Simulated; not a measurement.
Results of a calculation; reference values are marked as such.
No, configuration [Xe] 4f14 5d10 5f14 6s1 6p6 7s2 7p1 (not the ground configuration).

Code: a radial shooting solver on a logarithmic mesh with Libxc functionals. Model: Dirac Kohn-Sham, Wu-Cohen GGA, spin-unpolarised, spherical densities, finite nucleus; open shells fill j = l - 1/2 first; Fermi nuclear charge, rms radius 5.9 fm (estimated from 0.836 A^(1/3) + 0.57 fm).

Energy parts (eV):
| part | energy |
|---|---|
| total | -1000160.73 |
| kinetic | 1306123.78 |
| electron-nucleus | -2657617.57 |
| Hartree | 367137.68 |
| exchange-correlation | -15804.61 |

Orbitals (lengths in bohr, moments of r in powers of bohr; r(90%) holds 90 % of the orbital's charge):
| orbital | occ. | eigenvalue (eV) | <r^4> | r(90%) |
|---|---|---|---|---|
| 1s1/2 | 2 | -149464.0 | 1.109e-07 | 0.0218 |
| 2s1/2 | 2 | -29080.00 | 0.00001418 | 0.0765 |
| 2p1/2 | 2 | -28197.62 | 7.780e-06 | 0.0654 |
| 2p3/2 | 4 | -21711.15 | 0.00001798 | 0.0810 |
| 3s1/2 | 2 | -7574.174 | 0.0005043 | 0.186 |
| 3p1/2 | 2 | -7157.652 | 0.0004171 | 0.178 |
| 3p3/2 | 4 | -5623.369 | 0.0007648 | 0.207 |
| 3d3/2 | 4 | -4967.340 | 0.0004708 | 0.184 |
| 3d5/2 | 6 | -4677.264 | 0.0005550 | 0.191 |
| 4s1/2 | 2 | -2041.466 | 0.009746 | 0.387 |
| 4p1/2 | 2 | -1845.215 | 0.009627 | 0.387 |
| 4p3/2 | 4 | -1425.030 | 0.01641 | 0.441 |
| 4d3/2 | 4 | -1115.550 | 0.01623 | 0.442 |
| 4d5/2 | 6 | -1041.854 | 0.01864 | 0.457 |
| 4f5/2 | 6 | -633.9438 | 0.01690 | 0.448 |
| 4f7/2 | 8 | -613.2323 | 0.01804 | 0.455 |
| 5s1/2 | 2 | -476.0591 | 0.1557 | 0.770 |
| 5p1/2 | 2 | -393.6690 | 0.1778 | 0.797 |
| 5p3/2 | 4 | -282.9437 | 0.3086 | 0.915 |
| 5d3/2 | 4 | -162.4535 | 0.4664 | 1.02 |
| 5d5/2 | 6 | -146.2138 | 0.5475 | 1.06 |
| 6s1/2 | 1 | -69.6825 | 3.751 | 1.71 |
| 6p1/2 | 2 | -44.7116 | 5.950 | 1.92 |
| 6p3/2 | 4 | -27.4373 | 13.15 | 2.34 |
| 5f5/2 | 6 | -13.5218 | 3.365 | 1.61 |
| 5f7/2 | 8 | -11.1169 | 4.093 | 1.68 |
| 7s1/2 | 2 | -6.0598 | 264.8 | 4.97 |
| 7p1/2 | 1 | -2.3818 | 891.7 | 6.72 |
| 7p3/2 | 0 | -1.3440 | 2296 | 8.54 |

The highest occupied level is 7p1/2 at -2.382 eV. Summed over all electrons, <r^2> = 97.27 bohr^2, which gives a Langevin (diamagnetic) susceptibility term of -77 x 10^-6 cm^3/mol. The density falls to 0.001 e/bohr^3 at r = 5.23 bohr.

Timing: the run behind this took 0.23 s of wall time on one thread (processor not recorded).
